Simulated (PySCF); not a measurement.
Compound: C5H7FO.
Structure used (GFN2-xTB), in Å, numbered top down from 1:
```xyz
14
C5H7FO angstrom
C      2.1763   -0.2963    0.0126
C      0.7037   -0.1064   -0.0176
C     -0.0216    0.8838   -0.5375
C     -1.4685    0.6268   -0.2609
F     -2.0056    1.5793    0.6014
C     -1.4134   -0.7452    0.4310
O     -0.0408   -1.0928    0.5584
H      2.4382   -1.2501   -0.4408
H      2.6683    0.5108   -0.5200
H      2.5214   -0.3123    1.0449
H      0.3367    1.7642   -1.0282
H     -2.1191    0.6524   -1.1421
H     -1.9153   -1.5230   -0.1505
H     -1.8611   -0.6917    1.4272
```

Theory: TDDFT wB97X-D/def2-SVPD, vertical, gas phase, core orbitals frozen in the response in PySCF.

Ground-to-excited transition dipoles (e·a0, same axes as the geometry; the sign carries no meaning), for the states with f of 0.002 or more among the lowest 7:

| state | E (hartree) | μx | μy | μz |
| --- | --- | --- | --- | --- |
| S1 | 0.2351 | 0.676 | -0.805 | 0.456 |
| S2 | 0.2461 | -0.231 | 0.406 | 0.136 |
| S3 | 0.2801 | 0.025 | 0.112 | -0.205 |
| S4 | 0.2872 | 0.088 | 0.030 | -0.146 |
| S5 | 0.3015 | 0.006 | -0.168 | 0.077 |
| S6 | 0.3060 | -0.164 | -0.081 | -0.096 |
| S7 | 0.3117 | -0.166 | 0.049 | 0.225 |

**Question.** Work out the oscillator strengths.

**Answer.** f = (2/3) ΔE |μ|² with ΔE in hartree (27.2114 eV).

```tsv
state	|μ|² (au)	|μ| (D)	f
S1	1.312	2.91	0.206
S2	0.237	1.24	0.039
S3	0.055	0.60	0.010
S4	0.030	0.44	0.006
S5	0.034	0.47	0.007
S6	0.043	0.53	0.009
S7	0.080	0.72	0.017
```

**Question.** Which bond between heavy atoms lies closest to the direction of the S1 transition dipole?

**Answer.** C2–C3, at 4° from it; next C4–C6 at 34°.

**Question.** What angle do the transition dipoles of S2 and S7 make?

**Answer.** |cos θ| = |μa·μb| / (|μa| |μb|) = 0.64, so θ ≈ 50° (taken between 0 and 90°, since the signs are arbitrary).

**Question.** What peak molar absorption coefficient would the strongest computed level give as a lone Gaussian band 0.3 eV wide at half height?

**Answer.** ε(max) = 2.175×10⁸ f / FWHM, with the width in cm⁻¹. S1: 2.175×10⁸ × 0.2057 / 2420 ≈ 18000 L mol⁻¹ cm⁻¹.

On one thread of an Arm Neoverse N1, no GPU, shared host, this took 53 s.
